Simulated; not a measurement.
Results of a calculation; reference values are marked as such.
Valence configurations of Cf (all share [Rn]). Level of theory: scalar-relativistic Kohn-Sham, r2SCAN, spin-polarised, spherical densities, finite nucleus; open shells are filled with parallel spins first (spin-orbit coupling, left out, can overturn this in heavy ions); meta-GGA in the generalised Kohn-Sham scheme; Fermi nuclear charge, rms radius 5.84 fm (estimated from 0.836 A^(1/3) + 0.57 fm) (a radial shooting solver on a logarithmic mesh with Libxc functionals). Order these by energy: 5f9.5 7s1.5 7p1; 5f10 7s2; 5f8 7s2 7p2; 5f9 7s2 7p1; 5f10 6d1 7s1; 5f9.5 6d0.5 7s2; 5f10.5 7s1.5; 5f10 7s1.5 7p0.5; 5f9.5 7s2 7p0.5; 5f9.5 6d1 7s1.5.

Answer. From the lowest, in eV above it: 5f10 7s2 0.000; 5f10.5 7s1.5 1.042; 5f9.5 6d0.5 7s2 1.109; 5f10 7s1.5 7p0.5 1.402; 5f9.5 7s2 7p0.5 1.410; 5f9.5 6d1 7s1.5 2.268; 5f10 6d1 7s1 2.372; 5f9.5 7s1.5 7p1 2.869; 5f9 7s2 7p1 4.035; 5f8 7s2 7p2 13.251. NIST lists [Rn] 5f10 7s2 as the ground configuration; this level of theory agrees among the configurations tried. The energies are those of spherical high-spin densities, not of single terms.

Cost: 10 timed runs behind this needed 0.29 to 0.58 s of wall time each (median 0.32 s), on one thread (processor not recorded).
